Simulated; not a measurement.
Cost and result up the ladder for AlH2(OEt) (C2H7AlO) (11 atoms). Total charge 0; singlet. Geometry: PBE-D4/def2-SVP.

```xyz
11

Al    1.387   -0.424    1.830
C    -0.558   -0.547   -0.556
C    -0.752    0.846   -1.147
O     0.316   -0.532    0.527
H     2.950   -0.571    1.539
H     0.782   -0.195    3.289
H    -0.170   -1.234   -1.346
H    -1.547   -0.956   -0.239
H    -1.451    0.814   -2.008
H    -1.169    1.540   -0.389
H     0.214    1.261   -1.501
```

The program on 2 threads of Arm Neoverse V1 on a shared host. Times are rough, and most runs start from the orbitals of an earlier one. r2SCAN0-D4/def2-TZVP serves as the yardstick here, not as an exact answer. Differences are given only for rows in sets of like size (and for xTB, whose basis is part of the method), since another set adds its own error. Binding counts from free atoms at the same level (Al doublet, C triplet, O triplet, H doublet; other spins of the atoms weren't run), without zero-point energy or a counterpoise term.

LC-ωPBE has ω = 0.4 bohr⁻¹. Correlated methods freeze 8 core orbitals. Another isomer (singlet) lies 1.29 eV lower at PBE0-D4/def2-TZVP; other spin states weren't run for this one.

Correlated methods converge slowly with the basis.

```tsv
level	functions	wall time
PBE-D4/def2-SVP	95	1.2 s
PBE0-D4/def2-SVP	95	1.4 s
BLYP-D4/def2-TZVP	172	2.2 s
PBE-D4/def2-TZVP (with forces)	172	2.7 s
LC-ωPBE/def2-TZVP	172	2.7 s
PBE0-D4/def2-TZVP	172	2.9 s
r2SCAN-D4/def2-TZVP	172	4.5 s
r2SCAN0-D4/def2-TZVP	172	5.5 s
CCSD(T)/def2-TZVP	172	39 s
```

(1) Estimate what each level gives for the binding energy per atom (eV).

Results:

(1) 
| level | binding energy per atom (eV) | difference from r2SCAN0-D4/def2-TZVP (eV) |
| --- | --- | --- |
| PBE-D4/def2-SVP | 3.77 | – |
| PBE0-D4/def2-SVP | 3.72 | – |
| BLYP-D4/def2-TZVP | 3.69 | 0.03 |
| PBE-D4/def2-TZVP (with forces) | 3.74 | 0.08 |
| LC-ωPBE/def2-TZVP | 3.69 | 0.03 |
| PBE0-D4/def2-TZVP | 3.69 | 0.03 |
| r2SCAN-D4/def2-TZVP | 3.71 | 0.05 |
| r2SCAN0-D4/def2-TZVP | 3.66 | 0.00 |
| CCSD(T)/def2-TZVP | 3.58 | -0.08 |
